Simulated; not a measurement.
V(en)(acac)2 (C₁₂H₂₂N₂O₄V), 41 atoms. Hardware: 2 threads of AMD EPYC 7R13 on a shared host and a share (18 GiB) of an NVIDIA H100 80GB HBM3.

Correlated methods freeze 23 core orbitals; core or outer-core shells of V are correlated, in sets that lack core-valence functions. Single mean-field runs in def2-TZVP are fitted with def2-universal-jkfit.

How many basis functions does each of these runs have, and roughly what does it cost? PBE-D4/def2-TZVP, charge -1 quintet at the geometry of the charge 0 quartet, energy, from earlier orbitals; HF/STO-3G, charge 0 doublet, energy; PBE0-D4/def2-SVP, charge 0 quartet, energy, from earlier orbitals; HF/STO-3G, charge 0 quartet, energy; B2PLYP/def2-TZVP, charge 0 quartet, energy, from earlier orbitals; PBE-D4/def2-TZVP, charge 0 doublet, energy, from earlier orbitals; r2SCAN-D4/def2-TZVP, charge 0 doublet, energy, from earlier orbitals; LC-ωPBE (ω = 0.15 bohr⁻¹)/def2-SVP, charge -1 quintet at the geometry of the charge 0 quartet, energy, from earlier orbitals; MP2/def2-SVP, charge 0 quartet, energy, from earlier orbitals; PBE-D4/def2-TZVP, charge 0 quartet, energy and forces, from earlier orbitals; LC-ωPBE (ω = 0.20 bohr⁻¹)/def2-SVP, charge -1 quintet at the geometry of the charge 0 quartet, energy, from earlier orbitals; PBE-D4/def2-SVP, charge 0 doublet, relaxation, 10 steps.

Other jobs shared the machine, so times can vary by a factor of up to 3. A dash marks memory too small to be measured apart from the calling script's.

```csv
run,functions,fitting or Cholesky vectors,wall time,peak host memory (GiB)
"HF/STO-3G, charge 0 doublet, energy",130,1895,4.9 s,–
"PBE-D4/def2-TZVP, charge 0 doublet, energy, from earlier orbitals",735,2022,10 s,1.4
"r2SCAN-D4/def2-TZVP, charge 0 doublet, energy, from earlier orbitals",735,2022,14 s,1.6
"PBE-D4/def2-TZVP, charge 0 quartet, energy and forces, from earlier orbitals",735,2022,15 s,–
"HF/STO-3G, charge 0 quartet, energy",130,1892,16 s,–
"MP2/def2-SVP, charge 0 quartet, energy, from earlier orbitals",393,4063,18 s,–
"PBE0-D4/def2-SVP, charge 0 quartet, energy, from earlier orbitals",393,4063,19 s,–
"PBE-D4/def2-TZVP, charge -1 quintet at the geometry of the charge 0 quartet, energy, from earlier orbitals",735,2022,20 s,1.4
"B2PLYP/def2-TZVP, charge 0 quartet, energy, from earlier orbitals",735,2022,23 s,4
"LC-ωPBE (ω = 0.15 bohr⁻¹)/def2-SVP, charge -1 quintet at the geometry of the charge 0 quartet, energy, from earlier orbitals",393,4470,34 s,1.2
"LC-ωPBE (ω = 0.20 bohr⁻¹)/def2-SVP, charge -1 quintet at the geometry of the charge 0 quartet, energy, from earlier orbitals",393,4470,51 s,1.2
"PBE-D4/def2-SVP, charge 0 doublet, relaxation, 10 steps",393,4470,88 s,–
```
